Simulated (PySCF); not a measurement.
Identify the unknown among the candidates.

All candidates are C5H14N2Si.

| technique | computed result |
| --- | --- |
| 13C NMR | chemical shifts (computed TMS as zero) by class: 154.9 (1 C), 118.3 (1 C), 54.1 (1 C), 37.4 (1 C), 36.7 (1 C) ppm [GIAO PBE0/pcSseg-1] |
| Rotational structure | rotational constants A, B, C: 2.647, 1.004, 0.875 GHz [GFN2-xTB] |
| Dipole | 2.16 D [PBE0/pcSseg-1] |
| NMR, other nuclei | isotropic shieldings of nuclei other than C and H, by class: 201 (1 N), 261 (1 N), 388 (1 Si) ppm [GIAO PBE0/pcSseg-1] |
| 1H NMR | chemical shifts (computed TMS as zero) by class: 6.07 (1 H), 5.79 (1 H), 5.28 (1 H), 4.91 (1 H), 4.64 (1 H), 1.56 (1 H), 1.31 (3 H), 0.92 (1 H), 0.91 (2 H), -0.11 (2 H) ppm [GIAO PBE0/pcSseg-1] |

Gas-phase values; electronic properties from PySCF, density fitting. Levels stand in brackets. Isolated species at its GFN2-xTB geometry (one conformer only). NMR classes are plain means over equivalent atoms (diastereotopic ones count apart unless rotation or inversion swaps them), as if these changed places fast.

**Question.** Which candidate is it?
A. `C[SiH](C)NNC1CC1`
B. `C=C[C@@](C)(N)C[SiH2]N`
C. `C=CCN(N)[SiH](C)C`

**Answer.** B. It is `C=C[C@@](C)(N)C[SiH2]N`. Numbering: `[CH2:1]=[CH:2][C@@:3]([CH3:4])([NH2:5])[CH2:6][SiH2:7][NH2:8]`. Its formula, C5H14N2Si, gives 1 degree of unsaturation: 0 rings and 1 π bond in the structure found. 5 carbons fall into 5 classes; from least to most shielded: alkene CH carbon [C2] (154.9 ppm), terminal =CH2 carbon [C1] (118.3 ppm), sp3 carbon bound to nitrogen [C3] (54.1 ppm), methyl carbon [C4] (37.4 ppm), sp3 carbon bound to silicon [C6] (36.7 ppm). Hydrogen classes from least to most shielded: 1 H on an alkene CH carbon, C2 (6.07 ppm), 1 H on a terminal =CH2 carbon, C1 (5.79 ppm), 1 H on a terminal =CH2 carbon, C1 (5.28 ppm), 1 H on an SiH2 silicon, Si7 (4.91 ppm), 1 H on an SiH2 silicon, Si7 (4.64 ppm), 1 H on an sp3 carbon bound to silicon, C6 (1.56 ppm), 3 H on a methyl carbon, C4 (1.31 ppm), 1 H on an sp3 carbon bound to silicon, C6 (0.92 ppm), 2 H on a primary amine nitrogen, N5 (0.91 ppm, a mean of values up to 0.6 ppm apart in this geometry), 2 H on a silicon-bound nitrogen, N8 (-0.11 ppm). The other shieldings belong to: 201 ppm, primary amine nitrogen [N5]; 261 ppm, silicon-bound nitrogen [N8]; 388 ppm, SiH2 silicon [Si7]. The optimised geometry has point group C1 and is an asymmetric top.

The others, at the same levels:
- `C[SiH](C)NNC1CC1` fails: it has 3 carbon classes against 5; its computed 13C shifts are 36.7 (1 C), 7.9 (2 C), -3.7 (2 C) ppm, 1H shifts are 5.48 (1 H), 3.13 (1 H), 2.61 (1 H), 2.54 (1 H), 0.43 (2 H), 0.41 (2 H), 0.10 (6 H) ppm and rotational constant A is 3.549 GHz (against 2.647 GHz).
- `C=CCN(N)[SiH](C)C` fails: it has 4 carbon classes against 5; its computed 13C shifts are 149.0 (1 C), 117.7 (1 C), 61.4 (1 C), -1.9 (2 C) ppm, 1H shifts are 6.71 (1 H), 5.16 (1 H), 5.14 (1 H), 5.10 (1 H), 3.35 (2 H), 3.03 (2 H), 0.14 (6 H) ppm and rotational constant A is 2.163 GHz (against 2.647 GHz).

Each candidate is one conformer, not necessarily the lowest. The conformers computed, where there is a choice (atom-mapped SMILES and torsion angles):
- `[CH3:1][SiH:2]([CH3:3])[NH:4][NH:5][CH:6]1[CH2:7][CH2:8]1`: C1–Si2–N4–N5 168°, Si2–N4–N5–C6 64°, N4–N5–C6–C7 154°
- `[CH2:1]=[CH:2][CH2:3][N:4]([NH2:5])[SiH:6]([CH3:7])[CH3:8]`: C1–C2–C3–N4 -121°, C2–C3–N4–N5 -79°, C3–N4–Si6–C7 -145°, H–N5–N4–C3 -112°, H–N5–N4–C3 130°

The conformers of `C=C[C@@](C)(N)C[SiH2]N` aren't listed.

Run times: 3 timed runs behind this (PBE0/pcSseg-1 NMR shielding; inputs of 22 atoms) needed 32 s to 2 min of wall time each, on one thread of Arm Neoverse V1 or Arm Neoverse V2 (where recorded). Some hosts were shared with other jobs.
